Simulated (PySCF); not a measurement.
Molecule: SMILES [SiH3]O[SiH]1CC1, C₂H₈OSi₂.

Geometry:
```
atom   x (Å)   y (Å)   z (Å)
 Si1   2.271   0.765   0.009
  O2   1.312  -0.581  -0.138
 Si3  -0.245  -1.120  -0.273
  C4  -1.546  -0.102  -1.087
  C5  -1.648  -0.190   0.473
  H6   1.754   1.654   1.093
  H7   2.293   1.527  -1.275
  H8   3.650   0.317   0.346
  H9  -0.251  -2.595  -0.357
 H10  -1.295   0.885  -1.492
 H11  -2.354  -0.578  -1.655
 H12  -2.519  -0.721   0.875
 H13  -1.455   0.743   1.015
```

Spin–spin couplings on one PBE0-D3(BJ)/def2-SVP geometry, PySCF, gas phase, non-relativistic, equivalent pairs averaged (spin–dipole term only in couplings to heteroatoms); isotopes $^{29}$Si, $^{1}$H, $^{13}$C, $^{17}$O; basis pcJ-1.

Task: How do the couplings (Hz) change with the functional? Times are CPU seconds on 1 thread of an x86-64 server CPU, shared host.

Result: 
```tsv
functional	functions	$^{1}J$(Si3,H9)	$^{1}J$(Si1,H6)	$^{1}J$(C4,H11)	$^{1}J$(C4,H10)	$^{1}J$(Si3,C4)	$^{1}J$(C4,C5)	$^{1}J$(Si1,O2)	core-s
HF	223	-366.5	-272.2	188.5	186.2	-77.9	32.5	6.1	28
LDA	223	-286.5	-194.3	125.0	123.9	-11.0	-2.0	-30.6	17
PBE	223	-305.5	-214.7	146.1	145.0	-21.0	3.4	-28.5	25
KT2	223	-345.3	-243.4	156.1	155.1	-15.9	-3.9	-27.9	26
PBE0	223	-313.7	-222.5	150.3	148.8	-30.5	7.6	-20.4	33
B97-2	223	-318.9	-234.2	143.6	142.3	-37.8	7.9	-14.1	35
BHandHLYP	223	-347.2	-251.9	169.2	167.4	-44.0	15.4	-12.9	41
CAM-B3LYP	223	-331.6	-235.8	155.9	154.3	-31.9	8.9	-18.4	49
```
